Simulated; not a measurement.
Trial structure: Sn2(CH3)2, start arrangement: twisted.

```xyz
10

Sn    -0.9110    -0.9110    -1.3900
Sn    -0.9110    -0.9110     1.3900
C      1.1100    -0.9110    -2.1210
H      1.8015    -0.9110    -1.2785
H      1.2773    -1.8005    -2.7278
H      1.2773    -0.0215    -2.7278
C     -0.9110     1.1100     2.1210
H     -0.9110     1.8015     1.2785
H     -1.8005     1.2773     2.7278
H     -0.0215     1.2773     2.7278
```
Charge 0, spin multiplicity 1.

Question: What does the optimisation end at, by B3LYP (VWN5)-D3(BJ)/def2-TZVP with def2 ECPs, restricted as run?

Answer: After 18 energy evaluations the energy has fallen by 0.44 eV and the network of the start is kept, and the end is three-dimensional, 9 bonds (2 C with 4 neighbours, 2 Sn with 2 neighbours). The end point (C2): minimum.

Final geometry:
```xyz
10

Sn    -1.4789    -0.4375    -1.1825
Sn    -0.4375    -1.4789     1.1825
C      0.8150    -0.6206    -1.2887
H      1.4337    -1.0293    -0.4721
H      0.9975    -1.2475    -2.1632
H      1.1783     0.3894    -1.4752
C     -0.6206     0.8150     1.2887
H     -1.0293     1.4337     0.4721
H     -1.2475     0.9975     2.1632
H      0.3894     1.1783     1.4752
```

Spin–orbit coupling is left out, which matters for heavy atoms. Bonds are judged by distance (1.2 times the sum of covalent radii, 1.32 for bridging hydrogen, 1.5 where pieces are held stiffly; atoms across a flat four-ring of two O, N, S or halogen bridges, and doubly bridged s-block atoms, are not joined).
